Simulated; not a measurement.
Values are calculated unless marked as measured or tabulated.
Species: the lawrencium ion Lr+. Configuration: [Rn] 5f14 7s2. Level of theory: Dirac Kohn-Sham, LDA (Slater exchange, Perdew-Wang correlation), spin-unpolarised, spherical densities, point nucleus (a radial shooting solver on a logarithmic mesh with Libxc functionals).

Normalised radial functions P(r) = r R(r) (large component), r in bohr:

```
   r/bohr * 7s1/2 (the largest magnitude, 0.655, reaches the edge; | marks zero)
 0.001729                             | *
 0.002013                             | *
 0.002362                             | *
 0.002772                             | *
 0.003253                             | *
 0.003787                             | *
 0.004444                             | *
 0.005215                             | *
 0.006071                             | *
 0.007124                             | *
  0.00836                             |*
 0.009811                             |*
  0.01142                             *
   0.0134                             *
  0.01573                            *|
  0.01831                           * |
  0.02149                           * |
  0.02522                          *  |
  0.02959                          *  |
  0.03445                          *  |
  0.04043                           * |
  0.04744                            *|
  0.05523                             |*
  0.06481                             | *
  0.07606                             |   *
  0.08925                             |   *
   0.1039                             |   *
   0.1219                             | *
   0.1431                            *|
   0.1666                         *   |
   0.1955                       *     |
   0.2294                        *    |
   0.2692                           * |
   0.3134                             | *
   0.3678                             |     *
   0.4316                             |       *
   0.5024                             |      *
   0.5896                             |*
   0.6919                       *     |
    0.812                  *          |
   0.9453                *            |
    1.109                  *          |
    1.302                         *   |
    1.515                             |    *
    1.778                             |             *
    2.087                             |                     *
    2.449                             |                         *
    2.851                             |                          *
    3.346                             |                        *
    3.926                             |                   *
    4.571                             |             *
    5.364                             |        *
    6.295                             |    *
    7.387                             | *
      8.6                             |*
    10.09                             *
```

7s1/2: eigenvalue -11.768 eV, 6 radial nodes at r = 0.0123, 0.0523, 0.135, 0.294, 0.609, 1.40 bohr, <r> = 3.15 bohr, 90 % of the charge inside 4.56 bohr.

Run time: the run behind this needed 0.23 s (wall time) on one thread (processor not recorded).
